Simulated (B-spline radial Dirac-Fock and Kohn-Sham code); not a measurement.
## Dipole and non-dipole photoemission parameters of Sg 5f7/2

System: the Sg atom in the configuration 1s2 2s2 2p6 3s2 3p6 3d10 4s2 4p6 4d10 4f14 5s2 5p6 5d10 5f14 6s2 6p6 6d4 7s2 (predicted ground configuration); threshold 35.47 eV (orbital energy of the model). Model: Dirac-Hartree-Slater photoionisation with a Latter tail; cross sections with all multipoles, angular parameters from the dipole term and its interference with E2. Program: a radial atomic solver.

Input of the calculation (task.json; shells as n, l, electrons):

```json
{"items": [{
  "Z": 106,
  "q": 0,
  "cfg": [[1, 0, 2], [2, 0, 2], [2, 1, 6], [3, 0, 2], [3, 1, 6], [3, 2, 10], [4, 0, 2], [4, 1, 6], [4, 2, 10], [4, 3, 14], [5, 0, 2], [5, 1, 6], [5, 2, 10], [5, 3, 14], [6, 0, 2], [6, 1, 6], [6, 2, 4], [7, 0, 2]],
  "A": 269,
  "rrms": 5.9666,
  "do": "xps",
  "hv": [51.4, 60, 74.2, 80, 111.0, 116.0, 125.0, 135.0, 163.0, 198.0, 199.0, 211.0, 213.0, 279.0, 460.0, 598.0, 1253.6, 1486.9, 2984.4, 4400.0, 5414.7, 6280.0, 7810.0, 9240.0, 9251.7, 10200.0, 13100.0, 13500.0, 15000]
}]}
```

Command: `python xray2_run.py task.json out`

For linearly polarised light dσ/dΩ = σ/(4π) [1 + β P₂(cos θ) + (δ + γ cos²θ) sin θ cos φ], with θ from the polarisation vector and φ the angle between the beam and the projection of the electron momentum on the plane normal to the polarisation.

```
hν (eV)  σ (kb)       β       γ       δ
   51.4    1370   1.500   0.001   0.000
     60    2170   1.289   0.003   0.003
   74.2    5020   0.606  -0.002   0.006
     80    6500   0.457  -0.004   0.007
    111   14400   0.285  -0.007   0.007
    116   14800   0.298  -0.007   0.006
    125   14600   0.335  -0.008   0.005
    135   13200   0.391  -0.010   0.004
    163    6930   0.606  -0.025  -0.001
    198    2100   0.984  -0.084  -0.007
    199    2030   0.997  -0.087  -0.007
    211    1280   1.164  -0.130  -0.008
    213    1190   1.194  -0.139  -0.007
    279    82.6   1.207  -1.046   0.177
    460     293  -0.029   0.087   0.032
    598     318   0.381   0.062   0.005
 1253.6     125   0.962  -0.041   0.015
 1486.9    88.1   1.031  -0.023   0.026
 2984.4    15.0   1.133   0.300   0.085
   4400    4.66   1.095   0.631   0.134
 5414.7    2.37   1.056   0.841   0.168
   6280    1.44   1.022   1.002   0.196
   7810   0.669   0.965   1.247   0.247
   9240   0.363   0.917   1.437   0.293
 9251.7   0.361   0.917   1.438   0.294
  10200   0.251   0.887   1.548   0.324
  13100  0.0963   0.809   1.826   0.414
  13500       ?       ?       ?       ?
  15000  0.0565   0.766   1.968   0.471
```

Task: Give the values at 13500 eV.

Result: σ = 0.0856 kb, β = 0.799, γ = 1.858, δ = 0.426.
